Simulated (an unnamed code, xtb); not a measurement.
# Ranking isomers of CH3BeClSi

6 gas-phase structures of CH3BeClSi, found in a search over its isomers (lower ones may exist). Each was relaxed with GFN2-xTB:

A. `C[Si][Be][Cl]`, a singlet
B. `[BeH]/[CH]=[SiH]/Cl`, a singlet
C. a singlet given by its coordinates
D. `[SiH2]=[CH][Be][Cl]`, a singlet
E. a singlet given by its coordinates
F. `C=[SiH][Be][Cl]`, a singlet

E (Å):

| atom | x (Å) | y (Å) | z (Å) |
| --- | --- | --- | --- |
| C | 1.6673 | -0.0851 | -0.2817 |
| Be | 1.4702 | 0.4912 | -1.9804 |
| Cl | -0.5796 | 0.7387 | -1.8299 |
| Si | 0.1391 | 0.7827 | 0.3181 |
| H | 2.0653 | 0.7544 | -3.0932 |
| H | 1.4570 | -1.1579 | -0.3487 |
| H | 2.5174 | 0.0014 | 0.3946 |

Close contacts (Å): C1–Be2 1.80, C1–Si4 1.86, Be2–Cl3 2.07, Cl3–Si4 2.27, C1–H6 1.10, C1–H7 1.09, Be2–H5 1.29.

C (Å):

```
atom    x (Å)    y (Å)    z (Å)
   C   1.4749   0.7365  -0.5002
  Be  -0.0407   0.1227  -1.0972
  Cl  -1.7971  -0.1986  -1.4485
  Si   1.9253  -0.6345  -1.7093
   H   1.8109   0.5451   0.5140
   H   1.8626   1.7098  -0.7842
   H   3.4017  -0.7319  -1.7796
```

Close contacts (Å): C1–Be2 1.74, C1–Si4 1.88, Be2–Cl3 1.82, Be2–Si4 2.19, C1–H5 1.09, C1–H6 1.09, Si4–H7 1.48.

Q: Which do you expect lowest at r2SCAN-D4/def2-SVP, and how would the others follow?

A: Calculated order at r2SCAN-D4/def2-SVP: D (0.0), F (7.4), E (18.2), B (24.6), C (26.8), A (28.0) kcal/mol.

Energies above the lowest of each column, in kcal/mol; the last columns are at B3LYP/6-31G* geometries and were run for some of them only (a dash: not run or not comparable):

```csv
structure,GFN2-xTB,HF/STO-3G,r2SCAN-D4/def2-SVP,B3LYP/6-31G*,CCSD(T)/def2-TZVP
D,13.2,21.6,0.0,0.0,0.0
F,17.0,23.4,7.4,6.6,6.0
E,0.0,0.0,18.2,16.2,14.3
B,12.9,53.1,24.6,–,–
C,16.8,20.9,26.8,–,–
A,20.1,11.6,28.0,–,–
```

CCSD(T)/def2-TZVP puts D lowest of those it was run on; GFN2-xTB picks E, HF/STO-3G picks E. Frequencies (B3LYP/6-31G*) were run for D, E, F alone.

Over these structures GFN2-xTB departs from r2SCAN-D4/def2-SVP by 10.4 kcal/mol on average once a common shift is removed. The r2SCAN-D4/def2-SVP energy: about 5.1 s on a shared host (unnamed code, xtb 6.7.1 (Pople sets with spherical d functions)).
